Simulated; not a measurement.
The numbers below are computed, except where a source is named.
The lawrencium ion Lr47+, configuration [Kr] 4d10 4f10.

Level of theory: Dirac Kohn-Sham, PBE, spin-unpolarised, spherical densities, point nucleus; open shells are shared between the two j in proportion to 2j + 1 (a radial shooting solver on a logarithmic mesh with Libxc functionals).

Energy parts (hartree):
total: -36435.9232
kinetic: 48821.5806
electron-nucleus: -93607.1565
Hartree: 8862.4964
exchange-correlation: -512.8437

Orbitals (lengths in bohr, moments of r in powers of bohr; <r^-3> diverges for s and p1/2; r(max) is where P^2 peaks):
1s1/2: occ. 2; eigenvalue (hartree) -5727.722; r(max) 0.006450
2s1/2: occ. 2; eigenvalue (hartree) -1177.478; r(max) 0.04031
2p1/2: occ. 2; eigenvalue (hartree) -1140.942; r(max) 0.02768
2p3/2: occ. 4; eigenvalue (hartree) -889.0973; <r^-3> 53760; r(max) 0.03819
3s1/2: occ. 2; eigenvalue (hartree) -359.7993; r(max) 0.1147
3p1/2: occ. 2; eigenvalue (hartree) -343.4964; r(max) 0.1054
3p3/2: occ. 4; eigenvalue (hartree) -283.2868; <r^-3> 14170; r(max) 0.1258
3d3/2: occ. 4; eigenvalue (hartree) -259.2674; <r^-3> 2551; r(max) 0.09577
3d5/2: occ. 6; eigenvalue (hartree) -247.9766; <r^-3> 1822; r(max) 0.1010
4s1/2: occ. 2; eigenvalue (hartree) -145.2017; r(max) 0.2510
4p1/2: occ. 2; eigenvalue (hartree) -137.6841; r(max) 0.2459
4p3/2: occ. 4; eigenvalue (hartree) -119.9480; <r^-3> 4318; r(max) 0.2819
4d3/2: occ. 4; eigenvalue (hartree) -108.6446; <r^-3> 762.5; r(max) 0.2668
4d5/2: occ. 6; eigenvalue (hartree) -105.4314; <r^-3> 531.1; r(max) 0.2763
4f5/2: occ. 4.28571; eigenvalue (hartree) -91.00554; <r^-3> 145.1; r(max) 0.2250
4f7/2: occ. 5.71429; eigenvalue (hartree) -90.03703; <r^-3> 134.1; r(max) 0.2289

The highest occupied level is 4f7/2 at -2450.0 eV. The density falls to 0.001 e/bohr^3 at r = 0.88 bohr. For comparison, the ionisation energy in NIST's Atomic Spectra Database is 2380 eV (theoretical). In exact Kohn-Sham theory the highest level is minus the ionisation energy, but local and semilocal functionals leave it too shallow, through self-interaction and a potential that decays too fast; potentials with the right tail come closer.

Beside tabulated values, note that spin-unpolarised runs miss the spin-polarisation part of the exchange energy of open shells.

The run behind this took 0.12 s of wall time on one thread (processor not recorded).
